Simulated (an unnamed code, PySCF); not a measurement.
C3H9FSi, singlet, geometry from GFN2-xTB. Base run: CASSCF(4,6)/6-31G in PySCF.

The PySCF input:
```python
from pyscf import gto, scf, mcscf
import numpy

mol = gto.Mole()
mol.atom = '''
    Si    0.98344795   -0.48385720    0.05591295
    F     2.39591589    0.09738130   -0.46848746
    C    -0.30072375    0.88068690   -0.24090346
    C    -1.62136418    0.69437175    0.50509836
    C    -2.35070158   -0.57570849    0.08876617
    H     0.78028706   -1.68483745   -0.74318927
    H     1.20201134   -0.75349245    1.47100229
    H     0.13506407    1.83841344    0.05641099
    H    -0.51123595    0.96284002   -1.31040407
    H    -2.26801658    1.55490592    0.31136161
    H    -1.43103789    0.66420644    1.58024836
    H    -1.76853958   -1.45563613    0.35264126
    H    -3.31697804   -0.64107507    0.58423513
    H    -2.51633187   -0.58385676   -0.98646673
'''
mol.basis = '6-31g'
mol.verbose = 4
mol.build()

mf = scf.RHF(mol)
mf.kernel()
mc = mcscf.CASSCF(mf, 6, 4)
mc.fix_spin_(ss=0.0)
mc.kernel()
occ = numpy.linalg.eigvalsh(mc.fcisolver.make_rdm1(mc.ci, mc.ncas, mc.nelecas))[::-1]
ss = mc.fcisolver.spin_square(mc.ci, mc.ncas, mc.nelecas)[0]
print('natural occupations', occ.round(4), ' <S^2>', round(ss, 4))
```

Programs used: unnamed code, PySCF; a row that names a program was run with it.

Each row names what was changed in the base input (with any setting that the change needs).

```tsv
change	ΔE vs base (kcal/mol)	natural occupations	<S^2> of the state
base	0.000	1.98 1.98 0.02 0.02 0.00 0.00	0.00
orbitals = fixed (CASCI); correction = SC-NEVPT2	-263.0	2.00 2.00 0.00 0.00 0.00 0.00	0.00
code = unnamed; correction = SC-NEVPT2, all electrons	-263.7	-	-
state_average = 2 states	?	-	-
conv_tol = 1e-5	0.017	1.98 1.98 0.02 0.02 0.00 0.00	0.00
fix_spin_ = off	0.000	1.98 1.98 0.02 0.02 0.00 0.00	0.00
active space = 8 electrons, 8 orbitals	-18.68	1.98 1.98 1.98 1.98 0.02 0.02 0.02 0.02	0.00
orbitals = fixed (CASCI)	?	2.00 2.00 0.00 0.00 0.00 0.00	0.00
correction = SC-NEVPT2	-262.6	1.98 1.98 0.02 0.02 0.00 0.00	0.00
active space = 6 electrons, 4 orbitals	?	?	0.00
active space = 6 electrons, 6 orbitals	-9.43	1.98 1.98 1.98 0.02 0.02 0.02	0.00
```

Q: Some entries are withheld; supply them.

A: 
- state_average = 2 states, ΔE vs base (kcal/mol): 10.56
- orbitals = fixed (CASCI), ΔE vs base (kcal/mol): 24.98
- active space = 6 electrons, 4 orbitals, ΔE vs base (kcal/mol): 17.26
- active space = 6 electrons, 4 orbitals, natural occupations: 2.00 2.00 1.98 0.02

Active orbitals are taken around the Fermi level unless the row says otherwise; CASSCF can end in different local minima, and two programs can end on different orbitals. State-averaged rows give the lowest state.

The unnamed code warned in this series: other orbitals give a lower active-space energy.
